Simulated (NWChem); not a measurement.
System: Al2H2F4; SMILES of its parts [F][AlH][F].[F][AlH][F]

NWChem input:

```
start job
memory heap 200 mb stack 900 mb global 1100 mb
geometry units angstroms noautoz
  Al     0.000000     1.278319     0.000000
  Al     0.000000    -1.278319     0.000000
  H      0.000000     0.000000     1.173920
  F      1.443883     2.068626     0.000000
  F     -1.443883     2.068626     0.000000
  H      0.000000     0.000000    -1.173920
  F      1.443883    -2.068626     0.000000
  F     -1.443883    -2.068626     0.000000
end
basis spherical
  * library def2-svp
end
dft
  xc b3lyp
  grid xcoarse
  iterations 150
  mulliken
end
task dft gradient
```

Excerpt of the output:

```
             Northwest Computational Chemistry Package (NWChem) 7.3.0
             --------------------------------------------------------

 D2H symmetry detected

                             Geometry "geometry" -> ""
                             -------------------------

 Output coordinates in angstroms (scale by  1.889725989 to convert to a.u.)

  No.       Tag          Charge          X              Y              Z
 ---- ---------------- ---------- -------------- -------------- --------------
    1 Al                  13.0000     0.00000000     1.27831900     0.00000000
    2 Al                  13.0000     0.00000000    -1.27831900     0.00000000
    3 H                    1.0000     0.00000000     0.00000000     1.17392000
    4 F                    9.0000     1.44388300     2.06862600     0.00000000
    5 F                    9.0000    -1.44388300     2.06862600     0.00000000
    6 H                    1.0000     0.00000000     0.00000000    -1.17392000
    7 F                    9.0000     1.44388300    -2.06862600     0.00000000
    8 F                    9.0000    -1.44388300    -2.06862600     0.00000000

 Effective nuclear repulsion energy (a.u.)     350.5497571563

      Symmetry information
      --------------------

 Group name             D2h
 Group number             26
 Group order               8
 No. of unique centers     3

                                 NWChem DFT Module
                                 -----------------

 Summary of "ao basis" -> "ao basis" (spherical)
 ------------------------------------------------------------------------------
       Tag                 Description            Shells   Functions and Types
 ---------------- ------------------------------  ------  ---------------------
 Al                         def2-svp                 8       18   4s3p1d
 H                          def2-svp                 3        5   2s1p
 F                          def2-svp                 6       14   3s2p1d

      Symmetry analysis of basis
      --------------------------

        ag         22
        au          5
        b1g        14
        b1u        11
        b2g         6
        b2u        20
        b3g         9
        b3u        15

            General Information
            -------------------
          SCF calculation type: DFT
          Wavefunction type:  closed shell.
          No. of atoms     :     8
          No. of electrons :    64
           Alpha electrons :    32
            Beta electrons :    32
          Charge           :     0
          Spin multiplicity:     1
          Use of symmetry is: on ; symmetry adaption is: on
          Maximum number of iterations: 150
          AO basis - number of functions:   102
                     number of shells:    46
          Convergence on energy requested:  1.00D-06
          Convergence on density requested:  1.00D-05
          Convergence on gradient requested:  5.00D-04

              XC Information
              --------------
                         B3LYP Method XC Potential
                     Hartree-Fock (Exact) Exchange  0.200
                        Slater Exchange Functional  0.800 local
                    Becke 1988 Exchange Functional  0.720 non-local
              Lee-Yang-Parr Correlation Functional  0.810
                  VWN I RPA Correlation Functional  0.190 local

             Grid Information
             ----------------
          Grid used for XC integration:  xcoarse
          Radial quadrature: Mura-Knowles
          Angular quadrature: Lebedev.
          Tag              B.-S. Rad. Rad. Pts. Rad. Cut. Ang. Pts.
          ---              ---------- --------- --------- ---------
          Al                  1.25       42          10.0       194
          H                   0.35       21           7.0       194
          F                   0.50       21          10.0       194
          Grid pruning is: on
          Number of quadrature shells:    84
          Spatial weights used:  Erf1

      Superposition of Atomic Density Guess
      -------------------------------------

 Sum of atomic energies:        -881.75143791

      Non-variational initial energy
      ------------------------------

 Total energy =    -882.383065
 1-e energy   =   -1928.593707
 2-e energy   =     695.660885
 HOMO         =      -0.398617
 LUMO         =      -0.070526

      Symmetry analysis of molecular orbitals - initial
      -------------------------------------------------

  Numbering of irreducible representations:

     1 ag          2 au          3 b1g         4 b1u         5 b2g
     6 b2u         7 b3g         8 b3u

  Orbital symmetries:

     1 b2u         2 ag          3 ag          4 b2u         5 b1g
     6 b3u         7 ag          8 b2u         9 b3u        10 b1g
    11 ag         12 b2u        13 b1u        14 b3g        15 ag
    16 b2u        17 b3u        18 b1g        19 ag         20 b2u
    21 b3u        22 b1g        23 ag         24 b1u        25 b2u
    26 b3g        27 b2g        28 au         29 b3u        30 b1g
    31 ag         32 b1u        33 b2u        34 b3u        35 ag
    36 b3g        37 b1u        38 ag         39 b2u        40 ag
    41 b1g        42 b2u

     ---------------------------------------------
      Total Density - Mulliken Population Analysis
     ---------------------------------------------

    Atom       Charge   Shell Charges
 -----------   ------   -------------------------------------------------------
    1 Al  13    11.52   2.00  1.99  0.57  0.06  5.93  0.52  0.23  0.22
    2 Al  13    11.52   2.00  1.99  0.57  0.06  5.93  0.52  0.23  0.22
    3 H    1     1.17   0.70  0.46  0.00
    4 F    9     9.66   1.99  1.15  0.79  3.56  2.17  0.00
    5 F    9     9.66   1.99  1.15  0.79  3.56  2.17  0.00
    6 H    1     1.17   0.70  0.46  0.00
    7 F    9     9.66   1.99  1.15  0.79  3.56  2.17  0.00
    8 F    9     9.66   1.99  1.15  0.79  3.56  2.17  0.00

   convergence    iter        energy       DeltaE   RMS-Dens  Diis-err
 ---------------- ----- ----------------- --------- --------- ---------
 d= 0,ls=0.0,diis     1   -885.1308861405 -1.24D+03  2.44D-02  1.63D+00
 d= 0,ls=0.0,diis     2   -884.8610093645  2.70D-01  1.31D-02  5.37D+00
 d= 0,ls=0.0,diis     3   -885.3246337356 -4.64D-01  8.79D-04  7.07D-03
 d= 0,ls=0.0,diis     4   -885.3253227532 -6.89D-04  1.80D-04  4.41D-04
 d= 0,ls=0.0,diis     5   -885.3253746292 -5.19D-05  1.67D-05  1.91D-06
 d= 0,ls=0.0,diis     6   -885.3253748719 -2.43D-07  1.91D-06  2.77D-08

         Total DFT energy =     -885.325374871904
      One electron energy =    -1931.815085402566
           Coulomb energy =      776.186572830499
    Exchange-Corr. energy =      -80.246619456152
 Nuclear repulsion energy =      350.549757156316

 Numeric. integr. density =       64.001574524604

                  Occupations of the irreducible representations
                  ----------------------------------------------

                     irrep           alpha         beta
                     --------     --------     --------
                     ag                8.0          8.0
                     au                1.0          1.0
                     b1g               5.0          5.0
                     b1u               3.0          3.0
                     b2g               1.0          1.0
                     b2u               7.0          7.0
                     b3g               2.0          2.0
                     b3u               5.0          5.0

                       DFT Final Molecular Orbital Analysis
                       ------------------------------------

 Vector   30  Occ=2.000000D+00  E=-4.190622D-01  Symmetry=b3u
              MO Center=  5.6D-13,  2.4D-15,  1.1D-14, r^2= 6.6D+00
   Bfn.  Coefficient  Atom+Function         Bfn.  Coefficient  Atom+Function
  ----- ------------  ---------------      ----- ------------  ---------------
    46      0.247506  4 F  py                60     -0.247506  5 F  py
    79     -0.247506  7 F  py                93      0.247506  8 F  py
    45     -0.214445  4 F  px                59     -0.214445  5 F  px
    78     -0.214445  7 F  px                92     -0.214445  8 F  px
    49     -0.179461  4 F  py                63      0.179461  5 F  py

 Vector   31  Occ=2.000000D+00  E=-4.148485D-01  Symmetry=b1g
              MO Center=  3.4D-14, -2.4D-15, -5.8D-17, r^2= 6.7D+00
   Bfn.  Coefficient  Atom+Function         Bfn.  Coefficient  Atom+Function
  ----- ------------  ---------------      ----- ------------  ---------------
    46      0.265237  4 F  py                60     -0.265237  5 F  py
    79      0.265237  7 F  py                93     -0.265237  8 F  py
    45     -0.199079  4 F  px                59     -0.199079  5 F  px
    78      0.199079  7 F  px                92      0.199079  8 F  px
    49     -0.193146  4 F  py                63      0.193146  5 F  py

 Vector   32  Occ=2.000000D+00  E=-3.779296D-01  Symmetry=b1u
              MO Center=  1.6D-14,  5.1D-15,  1.4D-14, r^2= 3.4D+00
   Bfn.  Coefficient  Atom+Function         Bfn.  Coefficient  Atom+Function
  ----- ------------  ---------------      ----- ------------  ---------------
    37      0.317968  3 H  s                 70     -0.317968  6 H  s
    38      0.297160  3 H  s                 71     -0.297160  6 H  s
    47      0.184772  4 F  pz                61      0.184772  5 F  pz
    80      0.184772  7 F  pz                94      0.184772  8 F  pz
    50     -0.128811  4 F  pz                64     -0.128811  5 F  pz

 Vector   33  Occ=0.000000D+00  E=-7.143261D-02  Symmetry=b2u
              MO Center= -1.7D-15, -2.1D-14, -1.2D-15, r^2= 5.1D+00
   Bfn.  Coefficient  Atom+Function         Bfn.  Coefficient  Atom+Function
  ----- ------------  ---------------      ----- ------------  ---------------
     4      1.022377  1 Al s                 22     -1.022377  2 Al s
     3      0.400201  1 Al s                 21     -0.400201  2 Al s
    12     -0.258479  1 Al py                30     -0.258479  2 Al py
     2      0.255162  1 Al s                 20     -0.255162  2 Al s
    44     -0.165075  4 F  s                 58     -0.165075  5 F  s

 Vector   34  Occ=0.000000D+00  E=-2.574099D-02  Symmetry=b3u
              MO Center= -1.7D-14, -5.5D-15, -1.0D-15, r^2= 4.6D+00
   Bfn.  Coefficient  Atom+Function         Bfn.  Coefficient  Atom+Function
  ----- ------------  ---------------      ----- ------------  ---------------
    11      0.548055  1 Al px                29      0.548055  2 Al px
    44     -0.181654  4 F  s                 58      0.181654  5 F  s
    77     -0.181654  7 F  s                 91      0.181654  8 F  s
    14     -0.165491  1 Al d -2              32      0.165491  2 Al d -2
     8      0.142365  1 Al px                26      0.142365  2 Al px

 Vector   35  Occ=0.000000D+00  E=-5.635377D-03  Symmetry=ag
              MO Center=  1.1D-14,  2.9D-14,  7.2D-16, r^2= 7.8D+00
   Bfn.  Coefficient  Atom+Function         Bfn.  Coefficient  Atom+Function
  ----- ------------  ---------------      ----- ------------  ---------------
     4      0.757880  1 Al s                 22      0.757880  2 Al s
     3     -0.468162  1 Al s                 21     -0.468162  2 Al s
    12      0.345372  1 Al py                30     -0.345372  2 Al py
     9      0.258326  1 Al py                27     -0.258326  2 Al py
    38      0.227437  3 H  s                 71      0.227437  6 H  s

     ---------------------------------------------
      Total Density - Mulliken Population Analysis
     ---------------------------------------------

    Atom       Charge   Shell Charges
 -----------   ------   -------------------------------------------------------
    1 Al  13    12.04   2.00  1.98  0.66 -0.07  5.93  0.82  0.33  0.39
    2 Al  13    12.04   2.00  1.98  0.66 -0.07  5.93  0.82  0.33  0.39
    3 H    1     1.22   0.79  0.43  0.01
    4 F    9     9.37   1.99  1.12  0.80  3.35  2.10  0.00
    5 F    9     9.37   1.99  1.12  0.80  3.35  2.10  0.00
    6 H    1     1.22   0.79  0.43  0.01
    7 F    9     9.37   1.99  1.12  0.80  3.35  2.10  0.00
    8 F    9     9.37   1.99  1.12  0.80  3.35  2.10  0.00

     -------------------------------------------
      Total Density - Lowdin Population Analysis
     -------------------------------------------

    Atom       Charge   Shell Charges
 -----------   ------   -------------------------------------------------------
    1 Al  13    12.52   2.00  1.92  0.44  0.16  5.81  0.93  0.58  0.68
    2 Al  13    12.52   2.00  1.92  0.44  0.16  5.81  0.93  0.58  0.68
    3 H    1     1.07   0.66  0.40  0.01
    4 F    9     9.20   1.98  1.01  0.76  3.22  2.24  0.00
    5 F    9     9.20   1.98  1.01  0.76  3.22  2.24  0.00
    6 H    1     1.07   0.66  0.40  0.01
    7 F    9     9.20   1.98  1.01  0.76  3.22  2.24  0.00
    8 F    9     9.20   1.98  1.01  0.76  3.22  2.24  0.00

     Multipole analysis of the density
     ---------------------------------

     L   x y z        total         alpha         beta         nuclear
     -   - - -        -----         -----         ----         -------
     0   0 0 0      0.000000    -32.000000    -32.000000     64.000000

     1   1 0 0      0.000000      0.000000      0.000000      0.000000
     1   0 1 0      0.000000      0.000000      0.000000      0.000000
     1   0 0 1     -0.000000     -0.000000     -0.000000      0.000000

     2   2 0 0    -40.616873   -154.317503   -154.317503    268.018134
     2   1 1 0     -0.000000     -0.000000     -0.000000      0.000000
     2   1 0 1      0.000000      0.000000      0.000000      0.000000
     2   0 2 0    -39.753997   -370.802405   -370.802405    701.850813
     2   0 1 1      0.000000      0.000000      0.000000      0.000000
     2   0 0 2    -29.231369    -19.536926    -19.536926      9.842483

            General Information
            -------------------
          SCF calculation type: DFT
          Wavefunction type:  closed shell.
          No. of atoms     :     8
          No. of electrons :    64
           Alpha electrons :    32
            Beta electrons :    32
          Charge           :     0
          Spin multiplicity:     1
          Use of symmetry is: on ; symmetry adaption is: on
          Maximum number of iterations: 150
          AO basis - number of functions:   102
                     number of shells:    46
          Convergence on energy requested:  1.00D-06
          Convergence on density requested:  1.00D-05
          Convergence on gradient requested:  5.00D-04

              XC Information
              --------------
                         B3LYP Method XC Potential
                     Hartree-Fock (Exact) Exchange  0.200
                        Slater Exchange Functional  0.800 local
                    Becke 1988 Exchange Functional  0.720 non-local
              Lee-Yang-Parr Correlation Functional  0.810
                  VWN I RPA Correlation Functional  0.190 local

[...]

                         DFT ENERGY GRADIENTS

    atom               coordinates                        gradient
                 x          y          z           x          y          z
   1 Al      0.000000   2.415673   0.000000    0.000000   0.005788   0.000000
   2 Al      0.000000  -2.415673   0.000000    0.000000  -0.005788   0.000000
   3 H       0.000000   0.000000   2.218387    0.000000   0.000000   0.001392
   4 F       2.728543   3.909136   0.000000   -0.003871  -0.001470   0.000000
   5 F      -2.728543   3.909136   0.000000    0.003871  -0.001470   0.000000
   6 H       0.000000   0.000000  -2.218387    0.000000   0.000000  -0.001392
   7 F       2.728543  -3.909136   0.000000   -0.003871   0.001470   0.000000
   8 F      -2.728543  -3.909136   0.000000    0.003871   0.001470   0.000000
```

Level: B3LYP/def2-SVP. The geometry was optimised at B3LYP/6-31G* (spherical d). B3LYP is NWChem's, with the RPA form of VWN correlation.
